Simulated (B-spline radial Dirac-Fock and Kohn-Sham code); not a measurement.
## Scattering functions of Po¹¹⁺

System: the Po¹¹⁺ ion in the configuration 1s2 2s2 2p6 3s2 3p6 3d10 4s2 4p6 4d10 4f14 5s2 5p6 5d5.

These are calculated numbers from a B-spline atomic structure program; the model is Dirac-Fock densities. f₀ is the Fourier transform of the spherical electron density, S the Waller-Hartree incoherent function, and s = sin θ/λ.

```
s (Å⁻¹)      f₀       S
      0  73.000   0.000
   0.04  72.771   0.203
   0.06  72.487   0.454
   0.07  72.304   0.614
   0.09  71.857   0.999
   0.11  71.309   1.466
   0.15  69.927   2.604
   0.18  68.671   3.597
   0.23  66.237   5.421
    0.3  62.339   8.122
   0.38  57.588  11.185
   0.48  51.792  14.845
    0.6  45.616  18.981
   0.76  38.923  23.938
   0.97  32.134  29.246
   1.23  25.687  34.466
   1.55  20.100  39.885
   1.97  15.919  45.911
    2.5  13.056  51.822
   3.16  10.213  56.731
   4.01   7.282  60.746
   5.08   5.351  64.073
   6.44   4.291  66.808
```

f₀ starts at the number of electrons, 73, and has fallen to half at s ≈ 0.83 Å⁻¹. The sum of ⟨r²⟩ over the electrons is 19.50 bohr².
